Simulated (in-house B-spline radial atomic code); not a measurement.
# Pa28+: [Ar] (3d3/2)4 (3d5/2)5 4s2 4p6 4d10 4f14 5s2 5p2 (with a hole in an inner shell)

Method: Dirac-Hartree-Fock, average of the jj configuration, Fermi nucleus of rms radius 5.69952 fm. Calculated with an all-electron radial atomic-structure program (B-spline basis).

Screening seen three ways: the hydrogenic charge with the same mean radius, Z_r = [3n² - l(l+1)]/(2<r>), the one with the same energy, Z_e = n√(-2ε), and Slater's rules. Values are occupation-weighted means over j. An effective charge above Z reflects the relativistic contraction of the inner shells.

```json
{"shell": "1s", "electrons": "2", "ε (eV)": "-114300", "<r> (bohr)": "0.01388", "Z_r": "108.08", "Z_e": "91.66", "Slater": "90.70"}
{"shell": "2s", "electrons": "2", "ε (eV)": "-22158", "<r> (bohr)": "0.05744", "Z_r": "104.46", "Z_e": "80.71", "Slater": "86.85"}
{"shell": "2p", "electrons": "6", "ε (eV)": "-18943", "<r> (bohr)": "0.05332", "Z_r": "93.77", "Z_e": "74.63", "Slater": "86.85"}
{"shell": "3s", "electrons": "2", "ε (eV)": "-6254.5", "<r> (bohr)": "0.1488", "Z_r": "90.71", "Z_e": "64.32", "Slater": "79.75"}
{"shell": "3p", "electrons": "6", "ε (eV)": "-5329.6", "<r> (bohr)": "0.1519", "Z_r": "82.30", "Z_e": "59.38", "Slater": "79.75"}
{"shell": "3d", "electrons": "9", "ε (eV)": "-4397.5", "<r> (bohr)": "0.1395", "Z_r": "75.26", "Z_e": "53.93", "Slater": "70.20"}
{"shell": "4s", "electrons": "2", "ε (eV)": "-2174.4", "<r> (bohr)": "0.3212", "Z_r": "74.71", "Z_e": "50.57", "Slater": "64.10"}
{"shell": "4p", "electrons": "6", "ε (eV)": "-1858.2", "<r> (bohr)": "0.3416", "Z_r": "67.34", "Z_e": "46.75", "Slater": "64.10"}
{"shell": "4d", "electrons": "10", "ε (eV)": "-1495.6", "<r> (bohr)": "0.3528", "Z_r": "59.53", "Z_e": "41.94", "Slater": "52.85"}
{"shell": "4f", "electrons": "14", "ε (eV)": "-1131.1", "<r> (bohr)": "0.3426", "Z_r": "52.54", "Z_e": "36.47", "Slater": "41.45"}
{"shell": "5s", "electrons": "2", "ε (eV)": "-979", "<r> (bohr)": "0.6279", "Z_r": "59.72", "Z_e": "42.41", "Slater": "35.75"}
{"shell": "5p", "electrons": "2", "ε (eV)": "-868.65", "<r> (bohr)": "0.6753", "Z_r": "54.05", "Z_e": "39.95", "Slater": "35.75"}
```

The least bound orbital is 5p3/2 at -846 eV, and it is also the most diffuse (<r> = 0.6922 bohr). The part-filled 3d shell lies below the filled 5s shell in orbital energy.

For the 1s electron the small component carries 12.4 % of the norm, the zero-frequency Breit interaction raises the level by 491.5 eV, self-energy by 334.9 eV, and vacuum polarisation lowers it by 82.2 eV.

Cost: the calculation behind this took 0.84 s (wall time) on one thread (processor not recorded).
